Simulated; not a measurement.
Reaction (formal exchange of groups at a Ge–Si bond): `[GeH3][SiH]1CN1` + `C#CO` → `OC#[C][GeH3]` + `C1N[SiH2]1`

Calculated with an electronic-structure code (gas phase, PBE0-D4/def2-TZVP geometries, no zero-point term in ΔE). CCSD(T)/CBS adds triple-zeta CCSD(T) − MP2 to the extrapolated MP2 energy (def2 sets, frozen cores). This one scheme is used for every species. For Ge outer-core shells are correlated without core-valence functions, which leaves a few kJ/mol of doubt a bond. Scalar relativity is left out up to krypton. Each species was taken in one conformer, which may not be the lowest.

```csv
level,ΔE (kcal/mol)
MP2/def2-TZVPP,-2.7
CCSD/def2-TZVPP,-1.9
```

**Question.** What does CCSD(T)/CBS give? (Estimate.)

**Answer.** The calculation gave: -0.3 kcal/mol. The listed levels differ from it by -2.4, -1.6 kcal/mol.

Largest T1 diagnostic among the species: 0.013.

The D4 term adds +0.9 kcal/mol with B3LYP and +0.5 kcal/mol with PBE0; it sums over pairs of atoms, weighted by their polarisabilities, and B3LYP, whose exchange is more repulsive, gets the larger term. From PBE to PBE0 (25 % exact exchange), in def2-TZVPP and without D4, ΔE moves by −1.0 kcal/mol. In def2-TZVPP, CCSD(T) changes the Hartree–Fock value by +2.9 kcal/mol (the triples alone add +0.2 kcal/mol) and MP2 changes it by +1.9 kcal/mol.

B3LYP here is the variant with VWN-RPA as its local correlation; programs differ in this.

CCSD(T)/CBS has its own doubt, a few kJ/mol and more with outer-core shells, so smaller differences from it don't rank the levels.

Wall times of runs on species here (5 to 11 atoms): PBE0-D4/def2-TZVPP single point (4 runs), 0.45 to 3.6 s each; PBE0-D4/def2-TZVP relaxation (4 runs), 3.5 to 56 s each; CCSD(T)/def2-TZVPP single point (4 runs), 2.7 s to 3 min each; PBE0-D4/def2-TZVP vibrational analysis (3 runs), 10 s to 2.1 min each. They ran on 2 to 4 threads of Arm Neoverse V1 or Arm Neoverse V2. The hosts were shared, so the times are rough. The program was a development build.
